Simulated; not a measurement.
Values are calculated unless marked as measured or tabulated.
Sg, configuration [Rn] 5f14 6d3 7s2 7d1 (not the ground configuration).

Level of theory: scalar-relativistic Kohn-Sham, r2SCAN, spin-unpolarised, spherical densities, finite nucleus; meta-GGA in the generalised Kohn-Sham scheme; Fermi nuclear charge, rms radius 5.97 fm (estimated from 0.836 A^(1/3) + 0.57 fm) (a radial shooting solver on a logarithmic mesh with Libxc functionals).

Energy parts (eV):
total: -1100951.03
kinetic: 1394893.86
electron-nucleus: -2877812.23
Hartree: 398668.27
exchange-correlation: -16700.93

Orbitals (lengths in bohr, moments of r in powers of bohr; <r^-3> diverges for s and p1/2; r(max) is where P^2 peaks):
| orbital | occ. | eigenvalue (eV) | <r> | r(max) | <r^-3> | <r^2> |
|---|---|---|---|---|---|---|
| 1s | 2 | -165877.0 | 0.01087 | 0.006074 | - | 0.0001702 |
| 2s | 2 | -32927.26 | 0.04557 | 0.03812 | - | 0.002492 |
| 2p | 6 | -25662.73 | 0.04465 | 0.03432 | 89280 | 0.002455 |
| 3s | 2 | -8703.399 | 0.1183 | 0.1093 | - | 0.01607 |
| 3p | 6 | -6742.590 | 0.1262 | 0.1160 | 22980 | 0.01853 |
| 3d | 10 | -5404.651 | 0.1160 | 0.09582 | 2177 | 0.01570 |
| 4s | 2 | -2415.251 | 0.2529 | 0.2424 | - | 0.07220 |
| 4p | 6 | -1777.687 | 0.2792 | 0.2664 | 6507 | 0.08851 |
| 4d | 10 | -1265.405 | 0.2884 | 0.2690 | 577.3 | 0.09557 |
| 4f | 14 | -768.7874 | 0.2763 | 0.2286 | 134.4 | 0.08823 |
| 5s | 2 | -591.6477 | 0.5077 | 0.4887 | - | 0.2880 |
| 5p | 6 | -384.8858 | 0.5803 | 0.5522 | 1742 | 0.3778 |
| 5d | 10 | -203.6150 | 0.6620 | 0.6104 | 133.7 | 0.4970 |
| 6s | 2 | -98.8330 | 1.083 | 1.001 | - | 1.311 |
| 6p | 6 | -47.8815 | 1.366 | 1.217 | 294.2 | 2.099 |
| 5f | 14 | -36.9636 | 0.8603 | 0.7020 | 19.82 | 0.8780 |
| 7s | 2 | -11.6615 | 2.799 | 2.458 | - | 8.795 |
| 6d | 3 | -9.1737 | 2.155 | 1.692 | 10.46 | 5.435 |
| 7d | 1 | -0.6415 | 11.37 | 10.08 | 0.1543 | 145.6 |

The highest occupied level is 7d at -0.641 eV. The density falls to 0.001 e/bohr^3 at r = 4.49 bohr.

Time and hardware: the calculation behind this needed 0.25 s on one thread (processor not recorded).
